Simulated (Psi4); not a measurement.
CH$_{9}$AlO$_{2}$Si$_{2}$ (SMILES [CH3][Al]([O][SiH3])[O][SiH3]), singlet, geometry from GFN2-xTB (such geometries of metal compounds can be far from the true shape).

Input for Psi4:
```
memory 2 GB

molecule {
0 1
Al    0.32822742    0.51741072    0.46892231
C     1.16848016    1.86037234    1.66597219
H     1.79239289    1.38246890    2.42004864
H     0.41324739    2.46018410    2.17392398
H     1.79207614    2.55355308    1.10100796
O    -0.78572777    0.98862120   -0.69801574
Si   -1.87081817    1.39148817   -1.84213483
H    -3.19780629    1.07484934   -1.30942585
H    -1.56441436    0.61829392   -3.04673104
H    -1.71333385    2.83047692   -2.07166942
O     0.70859396   -1.11571406    0.58712668
Si    1.04257281   -2.70645677    0.66099281
H    -0.19532967   -3.40007236    1.02218297
H     2.06855509   -2.86552681    1.69579393
H     1.53928084   -3.11649754   -0.65385383
}

set {
  basis def2-svp
  scf_type pk
  puream true
  d_convergence 1e-8
  dft_radial_points 99
  dft_spherical_points 590
}

energy('pbe0')
print_variables()
```

What does this run give for the nuclear repulsion energy, total energy, number of basis functions, dipole moment?


```yaml
nuclear_repulsion_energy: 413.9001 Eh
total_energy: -1014.5839 Eh
number_of_basis_functions: 141
dipole_moment: 0.48 D
```

Roughly what does it cost on one core?

roughly 40 core-seconds.
